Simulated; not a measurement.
`[AlH2][CH]1N[SiH2]1` + `[OH][AlH2]` → `[AlH2][O][AlH2]` + `C1N[SiH2]1`  (ligand exchange at the Al–C bond)

Program: an electronic-structure code. Geometries: PBE0-D4/def2-TZVP. ΔE: electronic, gas phase. CCSD(T)/CBS adds triple-zeta CCSD(T) − MP2 to the extrapolated MP2 energy (def2 sets, frozen cores). This one scheme is used for every species. DFT in def2-TZVPP. B3LYP here is the variant with VWN-RPA as its local correlation; programs differ in this. HSE06 is defined as in plane-wave codes.

`[AlH2][CH]1N[SiH2]1`:

```xyz
10

Al    1.337   -1.210    0.533
C     0.369    0.441    0.348
N    -1.068    0.553    0.800
Si   -0.996    0.400   -0.916
H     2.857   -1.234    0.066
H     0.581   -2.531    0.978
H     0.915    1.386    0.254
H    -1.291    1.448    1.217
H    -1.551   -0.841   -1.494
H    -1.152    1.587   -1.785
```

`[OH][AlH2]`:

Z-matrix (Å, degrees):
```
Al
O 1 1.696
H 1 1.585 2 119.7
H 1 1.577 2 116.0 3 -180.0
H 2 0.956 1 123.4 3 -0.0
```

`[AlH2][O][AlH2]`:

```xyz
7

Al    1.634    0.029    0.396
O    -0.001    0.003    0.003
Al   -1.634   -0.028   -0.395
H     2.102   -0.701    1.720
H     2.629    0.783   -0.576
H    -2.559    1.146    0.124
H    -2.171   -1.231   -1.272
```

`C1N[SiH2]1`:

Z-matrix (Å, degrees):
```
C
Si 1 1.829
N 1 1.494 2 61.5
H 1 1.090 2 117.4 3 107.8
H 1 1.087 2 123.6 3 -101.3
H 2 1.481 1 117.8 3 -107.7
H 2 1.478 1 124.7 3 97.4
H 3 1.009 1 116.0 2 119.2
```

```
        level  ΔE (kJ/mol)  difference from CCSD(T)/CBS
  LDA (SPW92)       -138.1                         12.1
    r2SCAN-D4       -150.2                          0.0
   r2SCANh-D4       -151.4                         -1.2
     HSE06-D4       -143.0                          7.2
     BHLYP-D4       -162.9                        -12.7
 CAM-B3LYP-D4       -161.1                        -10.9
         BLYP       -154.7                         -4.5
       r2SCAN       -150.9                         -0.7
        B3LYP       -158.9                         -8.7
HF/def2-QZVPP       -178.3                        -28.1
  CCSD(T)/CBS       -150.2                            0
```

Largest T1 diagnostic among the species: 0.013.

From r2SCAN to r2SCAN0 (25 % exact exchange), in def2-TZVPP and without D4, ΔE moves by −3.1 kJ/mol. In def2-TZVPP, CCSD(T) changes the Hartree–Fock value by +24.2 kJ/mol (the triples alone add +4.8 kJ/mol) and MP2 changes it by +23.2 kJ/mol.

CCSD(T)/CBS has its own doubt, a few kJ/mol and more with outer-core shells, so smaller differences from it don't rank the levels.

Wall-clock times of runs on species here (5 to 10 atoms): PBE0-D4/def2-TZVPP single point (4 runs), 0.7 to 3.9 s each; CAM-B3LYP-D4/def2-TZVPP single point (4 runs), 1 to 4.3 s each; r2SCAN-D4/def2-TZVPP single point (4 runs), 1.3 to 7 s each; MP2/def2-QZVPP single point (3 runs), 11 to 26 s each; CCSD(T)/def2-TZVPP single point (4 runs), 2.9 to 89 s each; PBE0-D4/def2-TZVP vibrational analysis (4 runs), 22 s to 2.9 min each. They ran on 2 threads of Arm Neoverse V1 or Arm Neoverse V2 (where recorded). Some hosts were shared with other jobs. The program was a development build.
